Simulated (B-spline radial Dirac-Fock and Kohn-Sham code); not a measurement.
Level of theory: independent-particle radiative and Coulomb Auger rates from relativistic LDA hole-state orbitals, with Dirac-Fock energies; a radial finite-basis atomic code. Free neutral atoms.

Question: Order these holes by natural width, smallest first.
A. Rn M4 (3d3/2)
B. At K (1s)
C. Fl K (1s)
D. Fm L3 (2p3/2)
E. Ti K (1s)

Answer: E (0.885 eV), A (3.09 eV), D (10.3 eV), B (67.7 eV), C (213 eV).

Question: Order these holes by fluorescence yield, smallest first.
A. Ru L2 (2p1/2)
B. Np L3 (2p3/2)
C. Cs L2 (2p1/2)
D. Sn M5 (3d5/2)
E. Te L2 (2p1/2)

Answer: D (0.000268), A (0.0428), E (0.0788), C (0.0964), B (0.448).

Values without a named source are computed, but for edge energies of neutral atoms, which are taken from tables.
